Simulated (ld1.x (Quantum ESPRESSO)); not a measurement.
# Scattering properties, PAW potential for tantalum

```
Element                 : tantalum (Ta)
Generator               : ld1.x (Quantum ESPRESSO) 7.5
Type                    : PAW
Functional              : PBEsol
Relativity              : scalar-relativistic
Frozen core             : [Kr] 4d10 4f14
Valence charge          : 13
Reference configuration : 5s2 5p6 5d4 6s1 6p0
Partial waves           : 5s (bound): rcut 1.40, rcutus 1.60 bohr; 6s (bound): rcut 1.40, rcutus 1.60 bohr; 5p (bound): rcut 1.70, rcutus 2.15 bohr; 6p (bound, empty): rcut 1.70, rcutus 2.15 bohr; 5d (bound): rcut 1.65, rcutus 2.25 bohr; 5d channel at 2.4 Ry: rcut 1.65, rcutus 2.25 bohr
Local potential         : all-electron potential smoothed inside 1.65 bohr (lloc = -1)
Core correction         : Bessel-smoothed model core inside 1.05 bohr
Augmentation charge     : GAUSS, radius 1.10 bohr
```

The phase is arctan(r·u′/u) with u = r·R(r), unwrapped; energies in Ry, scanned from -7 to 5 Ry. A pole is an energy at which the radial function vanishes at the test radius. The pseudo phase is shifted by a multiple of π to meet the all-electron one at the reference energy, and phase errors are pseudo minus all-electron; the curves can meet again beyond the range given. Levels narrower than the energy grid can be missing from the lists of poles.

```json
{"channel": "s", "radius (bohr)": "2.44", "reference energy (Ry)": "-0.37", "poles, all-electron": "-5.18, 3.58", "poles, pseudo": "-5.18, 3.21", "unbroken range about the reference energy with phases within 0.05 rad": "below 3.9", "phase error 1 Ry above the reference energy (rad)": "-0.006"}
{"channel": "p", "radius (bohr)": "2.44", "reference energy (Ry)": "-0.09", "poles, all-electron": "-2.57", "poles, pseudo": "-2.57", "unbroken range about the reference energy with phases within 0.05 rad": "below 1.6", "phase error 1 Ry above the reference energy (rad)": "-0.009"}
{"channel": "d", "radius (bohr)": "2.44", "reference energy (Ry)": "-0.20", "poles, all-electron": "0.85", "poles, pseudo": "0.85", "unbroken range about the reference energy with phases within 0.05 rad": "the whole range", "phase error 1 Ry above the reference energy (rad)": "-0.000"}
```

The ghost test of this file was not conclusive. Its overlap operator is not positive definite in a basis up to 400 Ry (lowest eigenvalue p -0.19, d -0.35), so the file is unfit for use: the generalised eigenproblem breaks down once the basis is large enough, and its test numbers describe a broken file.

Phases in the s channel:

```
E (Ry)  all-electron  pseudo
 -7.00         1.391   1.391
 -6.48         1.377   1.377
 -5.96         1.352   1.352
 -5.44         1.206   1.206
 -4.92        -1.712  -1.712
 -4.40        -1.762  -1.763
 -3.88        -1.790  -1.790
 -3.36        -1.817  -1.817
 -2.84        -1.849  -1.850
 -2.32        -1.892  -1.893
 -1.80        -1.954  -1.955
 -1.28        -2.055  -2.056
 -0.76        -2.248  -2.248
 -0.24        -2.695  -2.695
  0.28        -3.562  -3.566
  0.80        -4.160  -4.167
  1.32        -4.411  -4.419
  1.84        -4.536  -4.546
  2.36        -4.610  -4.624
  2.88        -4.662  -4.681
  3.40        -4.700  -4.730
  3.92        -4.733  -4.781
  4.44        -4.762  -4.853
  4.96        -4.791  -5.019
```

The run behind this took 4.4 s on one thread (processor not recorded).
